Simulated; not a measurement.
Species: CH₅Si, SMILES `[CH2][SiH3]` (charge 0, multiplicity 2).

Q: Give a relaxed geometry from PBE0-D4/def2-TZVP.

A: This is not unique; one that fits is the end point of this relaxation (other conformers can exist; outside a Z-matrix the atoms follow the SMILES, hydrogens last).
Cartesian coordinates (Å) in one orientation:
```xyz
7

C      1.106     0.078    -0.043
Si    -0.727    -0.063     0.030
H      1.703     0.394     0.807
H      1.670    -0.111    -0.951
H     -1.197    -1.175    -0.839
H     -1.170    -0.309     1.428
H     -1.385     1.189    -0.445
```
